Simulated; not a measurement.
Consider the substitution at a C–C bond: `CC[C@@H](C)[C@H](C)CC` + `O[SiH](S)S` → `CS[SiH](O)S` + `CCCC(C)CC`.

Gas-phase electronic energies from the program, PBE0-D4/def2-TZVP geometries. CBS: MP2 limit from def2 TZ/QZ plus the TZ coupled-cluster correction, frozen cores. DFT in def2-TZVPP. B3LYP here is the variant with VWN-RPA as its local correlation; programs differ in this. Each species was taken in one conformer, which may not be the lowest.

Q: Is it downhill or uphill in electronic energy at CCSD(T)/CBS, and by how much? (Estimate.)

A: the program gave: Uphill: ΔE = +0.10 eV.

Q: What do these levels give: r2SCAN-D4, B3LYP-D4, HF/def2-TZVPP, MP2/def2-TZVPP, SCS-MP2/def2-TZVPP, CCSD/def2-TZVPP, CCSD(T)/def2-TZVPP, HF/def2-QZVPP, MP2/def2-QZVPP, SCS-MP2/def2-QZVPP, HF/CBS(def2), MP2/CBS(def2)? (Estimate.)

A: the program gave: r2SCAN-D4 0.06, B3LYP-D4 0.04, HF/def2-TZVPP -0.04, MP2/def2-TZVPP 0.13, SCS-MP2/def2-TZVPP 0.10, CCSD/def2-TZVPP 0.12, CCSD(T)/def2-TZVPP 0.13, HF/def2-QZVPP -0.04, MP2/def2-QZVPP 0.11, SCS-MP2/def2-QZVPP 0.08, HF/CBS(def2) -0.04, MP2/CBS(def2) 0.10 eV.

Largest T1 diagnostic among the species: 0.012.

In def2-TZVPP, CCSD(T) changes the Hartree–Fock value by +0.17 eV (the triples alone add +0.01 eV) and MP2 changes it by +0.17 eV. The D4 term adds +0.08 eV with B3LYP and +0.05 eV with PBE0; it sums over pairs of atoms, weighted by their polarisabilities, and B3LYP, whose exchange is more repulsive, gets the larger term.

Wall-clock times of runs on species here (8 to 26 atoms): PBE0-D4/def2-TZVPP single point (4 runs), 1.8 to 4.1 s each on 2 to 6 threads, plus one NVIDIA H100 GPU for 2 of the runs; PBE0-D4/def2-TZVP vibrational analysis, 1.8 min on 2 threads. They ran on Arm Neoverse V1 or Arm Neoverse V2 (where recorded). Some hosts and some GPUs were shared, and the program was a development build.
